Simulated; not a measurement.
A geometry optimisation was started from the structure below. Ga2(mu-H)2H4 (intended: two bridging and four terminal H), every atom displaced at random, sigma 0.20 A.

```xyz
8

Ga     1.6486     0.1644    -0.0803
Ga    -1.1332     0.0162     0.0748
H     -0.2050     1.3639    -0.0585
H      2.1403    -0.1541     1.1529
H      1.9376     0.0509    -1.1949
H     -0.0629    -1.3556     0.1432
H     -2.3546    -0.0554     1.4233
H     -1.9708    -0.0304    -1.4605
```
Charge 0, spin multiplicity 1.

The numbers are results of PBE/def2-TZVP, restricted, not measurements.

After 8 energy evaluations the energy has fallen by 91.9 kcal/mol and it returns to the intended doubly bridged structure. Two bridge bonds, stretched at the start, are counted as bonds again: Ga1–H3 (2.21 → 1.76 Å), Ga1–H6 (2.30 → 1.76 Å). The end point (D2h): minimum.

Final geometry:
```xyz
8

Ga     1.3042     0.0195     0.0004
Ga    -1.3040    -0.0200    -0.0001
H     -0.0179     1.1876     0.0186
H      1.9575     0.0092     1.4193
H      1.9525     0.0502    -1.4207
H      0.0178    -1.1879    -0.0148
H     -1.9572    -0.0495     1.4183
H     -1.9528    -0.0092    -1.4210
```

Bonds are judged by distance (1.2 times the sum of covalent radii, 1.32 for bridging hydrogen, 1.5 where pieces are held stiffly; atoms across a flat four-ring of two O, N, S or halogen bridges, and doubly bridged s-block atoms, are not joined).
